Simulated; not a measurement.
C$_{2}$H$_{3}$BClFS, SMILES `F/C=C(\Cl)BS`, relaxed with RKS PBE0-D4/def2-TZVP from a PBE-D4/def2-SVP geometry. The force threshold is 0.005 eV/Å; the program also tests the step.

Charge 0, multiplicity 1.

Start:

```xyz
9

F     1.076    2.646   -0.429
C     0.947    1.325   -0.410
C    -0.133    0.673    0.095
Cl   -1.450    1.607    0.768
B    -0.182   -0.867    0.061
S    -1.620   -1.708    0.716
H     1.805    0.789   -0.848
H     0.748   -1.489   -0.409
H    -1.192   -2.976    0.457
```

| step | energy (eV) | largest force (eV/Å) | largest move (Å) |
| --- | --- | --- | --- |
| 1 | -28863.3125 | 0.716 | 0.000 |
| 2 | -28863.3531 | 0.260 | 0.027 |
| 3 | -28863.3580 | 0.115 | 0.017 |
| 4 | -28863.3580 | 0.110 | 0.001 |
| 5 (rejected) | -28863.3577 | 0.115 | 0.018 |
| 6 | -28863.3587 | 0.021 | 0.009 |
| 7 | -28863.3588 | 0.005 | 0.003 |
| 8 | -28863.3588 | 0.001 | 0.001 |

End:

```xyz
9

F     1.082    2.609   -0.426
C     0.933    1.299   -0.403
C    -0.141    0.680    0.094
Cl   -1.434    1.613    0.756
B    -0.186   -0.850    0.058
S    -1.597   -1.711    0.709
H     1.771    0.761   -0.829
H     0.733   -1.448   -0.410
H    -1.160   -2.954    0.450
```

Run time 38 s (4 threads of an Arm Neoverse V1 on a shared host); peak host memory 0.62 GiB.
